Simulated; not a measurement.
LiCp (C₅H₅Li), relaxed as a singlet with RKS PBE0-D4/def2-SVP, starting from the GFN2-xTB geometry. Force threshold 0.02 eV/Å.

Start:

```xyz
11

Li    1.5228    0.8086    0.1489
C     0.2188   -0.7786    0.8866
C     0.4687   -0.9947   -0.4804
C    -0.0445    0.1028   -1.1946
C    -0.6108    0.9974   -0.2689
C    -0.4483    0.4524    1.0172
H     0.3513   -1.5081    1.6726
H     0.8231   -1.9174   -0.9165
H    -0.1485    0.1601   -2.2686
H    -1.2197    1.8550   -0.5159
H    -0.9129    0.8226    1.9197
```

```tsv
step	energy (eV)	largest force component (eV/Å)	SCF passes
1	-5461.0405	0.673	25
2	-5461.1724	0.441	28
3	-5461.1956	0.157	29
4	-5461.1977	0.023	25
5	-5461.1977	0.010	22
```

Force components are those of the run's own axes.

End:

Cartesian coordinates in Å:
```
Li 1.374 0.730 0.135
C 0.177 -0.808 0.889
C 0.428 -1.026 -0.489
C -0.090 0.080 -1.209
C -0.660 0.982 -0.276
C -0.496 0.432 1.021
H 0.434 -1.488 1.703
H 0.913 -1.903 -0.921
H -0.073 0.204 -2.292
H -1.159 1.922 -0.515
H -0.847 0.875 1.954
```

By distances, no bond broke or formed. The bond that changes most is Li1–C6, from 2.18 to 2.09 Å (atoms count from 1).

No frequencies were taken in this run, so the end may be a saddle point.

It took 9 s on 4 threads of Arm Neoverse V2 on a shared host.
